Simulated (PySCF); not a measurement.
2-(4-methylthiophen-2-yl)furan (C9H8OS), SMILES c1c(csc1-c1ccco1)C.

Geometry optimised at PBE-D3(BJ)/def2-SVP. The values are those of a single conformer.

Two levels are set side by side: TDDFT-PBE/def2-SVP (PySCF) and TDDFT-PBE0/def2-SVP (PySCF). Vertical, same geometry. The lowest singlet is HOMO→LUMO 98 % with PBE and HOMO→LUMO 99 % with the other functional; states are paired by order. Differences are taken from unrounded values.

| quantity | TDDFT-PBE0 |
|---|---|
| lowest singlet excitation (eV) | 4.22 |
| lowest triplet excitation (TDA) (eV) | 2.61 |
| first bright state (f over 0.05) (eV) | 4.22 |
| its oscillator strength | 0.53 |

Question: What does TDDFT-PBE give, and how far is it from TDDFT-PBE0? (The exact figures need the calculation; the answer reports its results.)

Answer: 
```csv
quantity,TDDFT-PBE,TDDFT-PBE minus TDDFT-PBE0
lowest singlet excitation (eV),3.99,-0.23
lowest triplet excitation (TDA) (eV),2.60,-0.01
first bright state (f over 0.05) (eV),3.99,-0.23
its oscillator strength,0.49,-0.03
```

A lower first singlet is the usual sign of a functional without exact exchange. Differences between two approximate levels are no errors against the true value.

Rough cost on one machine, each run with all the roots and properties that it gave: TDDFT-PBE0 against TDDFT-PBE about 3 times.
